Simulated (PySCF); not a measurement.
**Simulated characterisation data**

How the numbers were obtained: GFN2-xTB structure, GIAO PBE0/pcSseg-1 shieldings, in PySCF 2.14 (non-relativistic Hamiltonian, one computed conformer, rapidly exchanging positions averaged, gas phase).

Shifts are taken against calculated references (same method and geometry level): TMS for 1H and 13C. Splittings of carbon signals by F and P are missing where no couplings were computed. Where no couplings were computed, multiplicities follow the n + 1 count of equivalent neighbours, and m marks all less simple cases (inequivalent or close neighbours, rings, F or P nearby). Shifts are as computed. Against solution values, carbons near 30 ppm lie about +3 ppm off and those near 130 ppm about +5 ppm. Of 1211 compounds with measured shifts, 218 miss one by over three times the rms of a fit or turn the order of signals round; such compounds aren't used in these exercises.

Compound 1 (C₅H₂F₂N₂). 1H NMR (600 MHz, computed): δ 6.62 (m, 1H), 6.58 (m, 1H). 13C{1H} NMR (computed): δ 135.2 (C), 125.0 (CH), 118.6 (C), 117.9 (C), 116.7 (CH). Structure: `InChI=1S/C5H2F2N2/c6-5(7)4(3-9)1-2-8/h1,5H/b4-1+`.

Compound 2 (C₅H₁₄Si₃). 1H NMR (600 MHz, computed): δ 4.82 (m, 2H), 3.97 (t, 3H), 3.86 (t, 3H), 2.06 (q, 2H), 1.82 (q, 2H), 1.75 (m, 2H). 13C{1H} NMR (computed): δ 161.2 (C), 141.5 (C), 19.4 (CH2), 17.8 (CH2), 15.8 (CH2). Structure: SMILES [SiH3]CC1=C(C[SiH3])[SiH2]C1.

Of two timed runs behind this (PBE0/pcSseg-1 NMR shielding; inputs of 11 to 22 atoms), the shorter took 22 s of wall time and the longer 3 min, on one thread of Arm Neoverse V1 or Intel Xeon at 2.5 GHz. The hosts were shared, so the times are rough.
